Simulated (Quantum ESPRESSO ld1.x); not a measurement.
Results of a calculation; reference values are marked as such.
Orbital energies (hartree) of the mendelevium ion Md+, [Rn] 5f13 7s1: non-relativistic, with first-order perturbation theory as ld1.x prints it (mass-velocity, Darwin and spin-orbit terms), and from the self-consistent Dirac equation with open shells shared by 2j + 1. Spin-unpolarised spherical Kohn-Sham, PBE, point nucleus, ld1.x of Quantum ESPRESSO 7.5.

| orbital | non-rel. | first order | Dirac |
|---|---|---|---|
| 1s1/2 | -4481.49 | -5165.11 | -5374.55 |
| 2s1/2 | -792.029 | -981.395 | -1041.34 |
| 2p1/2 | -768.749 | -954.113 | -1006.29 |
| 2p3/2 | -768.749 | -805.083 | -779.540 |
| 3s1/2 | -205.628 | -257.759 | -270.469 |
| 3p1/2 | -193.998 | -244.087 | -254.689 |
| 3p3/2 | -193.998 | -209.726 | -201.163 |
| 3d3/2 | -172.263 | -186.625 | -177.435 |
| 3d5/2 | -172.263 | -176.880 | -167.258 |
| 4s1/2 | -54.2897 | -69.6118 | -72.5969 |
| 4p1/2 | -48.7376 | -62.9962 | -65.3261 |
| 4p3/2 | -48.7376 | -53.7159 | -50.7301 |
| 4d3/2 | -38.3360 | -42.5517 | -39.5735 |
| 4d5/2 | -38.3360 | -40.1176 | -37.0040 |
| 4f5/2 | -23.7758 | -25.0553 | -22.3019 |
| 4f7/2 | -23.7758 | -24.2926 | -21.5839 |
| 5s1/2 | -11.9008 | -16.1464 | -16.8879 |
| 5p1/2 | -9.6228 | -13.3464 | -13.8847 |
| 5p3/2 | -9.6228 | -10.9661 | -10.0746 |
| 5d3/2 | -5.5687 | -6.5346 | -5.7617 |
| 5d5/2 | -5.5687 | -6.0035 | -5.2020 |
| 5f5/2 | -0.7668 | -0.9395 | -0.4898 |
| 5f7/2 | -0.7668 | -0.8467 | -0.4111 |
| 6s1/2 | -1.6819 | -2.4050 | -2.5196 |
| 6p1/2 | -1.0735 | -1.5794 | -1.6314 |
| 6p3/2 | -1.0735 | -1.2576 | -1.0590 |
| 7s1/2 | -0.2911 | -0.3655 | -0.3564 |

First order keeps the non-relativistic potential frozen, so it lacks the indirect effect: the contracted s and p shells screen the nucleus better and push d and f levels up in the self-consistent Dirac solution.

Time and hardware: of two timed runs behind this, the shorter took 0.92 s of wall time and the longer 1.1 s, on one thread (processor not recorded).
